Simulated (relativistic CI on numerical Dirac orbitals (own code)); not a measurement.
**Mt XXXII: computed level list**

Method of calculation: Dirac-Coulomb-Breit CI, separate exchange-only KLI orbitals for each configuration, model QED, unscaled Slater integrals (own radial code, finite nucleus).

CI space (outside the closed core [Kr] 4d10 4f14): 5s2 5p6 5d10, 5s2 5p6 5d9 5f, 5s2 5p6 5d9 6s, 5s2 5p6 5d9 5g, 5s2 5p5 5d10 5f, 5s2 5p6 5d9 6p, 5s2 5p5 5d10 5g, 5s 5p6 5d10 5f, 5s2 5p6 5d9 6d. Double excitations out of closed p, d and f shells are left out; levels of such configurations are missing from the list, as are those of other unlisted configurations, and high levels can miss mixing partners.

```tsv
No.	Configuration	Term	J	E (Ry)	%	Landé g
1	5s2 5p6 5d10	1S	0	0.0000	100	
2	5s2 5p6 5d9 5f	3P°	0	13.4336	100	
3	5s2 5p6 5d9 5f	3P°	1	13.6163	76	1.253
4	5s2 5p6 5d9 5f	3H°	5	13.8453	56	1.024
5	5s2 5p6 5d9 5f	3D°	2	13.8792	53	1.118
6	5s2 5p6 5d9 5f	3F°	3	14.0380	57	1.075
7	5s2 5p6 5d9 5f	3G°	4	14.0742	49	1.026
8	5s2 5p6 5d9 5f	3H°	6	14.2683	100	1.164
9	5s2 5p6 5d9 5f	1D°	2	14.3449	52	1.088
10	5s2 5p6 5d9 5f	3F°	4	14.5591	65	1.153
11	5s2 5p6 5d9 5f	3G°	5	14.6669	81	1.159
12	5s2 5p6 5d9 5f	3D°	3	14.7362	44	1.115
13	5s2 5p6 5d9 5f	3D°	1	15.1417	71	0.758
14	5s2 5p6 5d9 6s	3D	3	15.5748	100	1.331
15	5s2 5p6 5d9 6s	1D	2	15.6797	56	1.069
16	5s2 5p6 5d9 5f	3H°	4	16.0453	81	0.836
17	5s2 5p6 5d9 5f	3F°	2	16.1611	44	0.908
18	5s2 5p6 5d9 5f	3G°	3	16.4676	71	0.825
19	5s2 5p6 5d9 5f	3D°	2	16.5196	46	1.207
20	5s2 5p6 5d9 5f	3H°	5	16.6928	43	1.041
21	5s2 5p6 5d9 5f	3F°	3	16.8609	37	1.138
22	5s2 5p6 5d9 5f	3G°	4	16.9002	47	1.071
23	5s2 5p6 5d9 6s	3D	1	17.8469	100	0.495
24	5s2 5p6 5d9 6s	3D	2	17.9150	56	1.090
25	5s2 5p6 5d9 5f	1P°	1	18.7238	92	0.978
26	5s2 5p6 5d9 6p	3P°	2	19.1376	51	1.296
27	5s2 5p6 5d9 6p	3F°	3	19.1873	45	1.105
28	5s2 5p6 5d9 6p	3F°	2	21.4111	76	0.759
29	5s2 5p6 5d9 6p	3D°	1	21.6192	48	0.847
30	5s2 5p6 5d9 6p	3F°	4	24.6611	100	1.248
31	5s2 5p6 5d9 6p	1D°	2	24.7390	48	1.203
32	5s2 5p6 5d9 6p	1P°	1	24.7539	60	1.129
33	5s2 5p6 5d9 6p	3D°	3	24.8528	72	1.237
34	5s2 5p6 5d9 6p	3P°	0	26.8120	100	
35	5s2 5p6 5d9 6p	3P°	1	26.9844	47	1.015
36	5s2 5p6 5d9 6p	3F°	3	26.9891	53	1.065
37	5s2 5p6 5d9 6p	3D°	2	27.0986	54	1.062
38	5s2 5p5 5d10 5f	3D	1	27.4212	59	0.497
39	5s2 5p5 5d10 5f	3D	2	27.7770	42	1.050
40	5s2 5p5 5d10 5f	3F	3	28.2259	33	1.147
41	5s2 5p5 5d10 5f	3G	4	28.3136	46	1.055
42	5s2 5p5 5d10 5f	1F	3	28.4407	35	0.986
43	5s2 5p5 5d10 5f	3G	5	28.5614	63	1.187
44	5s2 5p6 5d9 5g	3I	7	28.8750	100	1.141
45	5s2 5p6 5d9 5g	3F	4	28.8795	30	1.137
```

Energies count from the lowest computed level; ° marks odd parity.

The mean weight of the leading LS term, summed over parents, in these 45 levels is 63 %, and that of the leading jj configuration (from the same eigenvectors) 89 %, so jj coupling describes them better and the LS labels are nominal.

At this charge energies of transitions that change n are usually good to better than 1 %, and those within a shell (Δn = 0) to a few per cent.

LS names give the leading component of a level, which can be under half, so a name can repeat, a term be missing and a line seem to break the LS rules.

Cost: the run behind this took 0.82 s of wall time on one thread of Intel Xeon Platinum 8488C (Sapphire Rapids). The host was shared with other jobs.
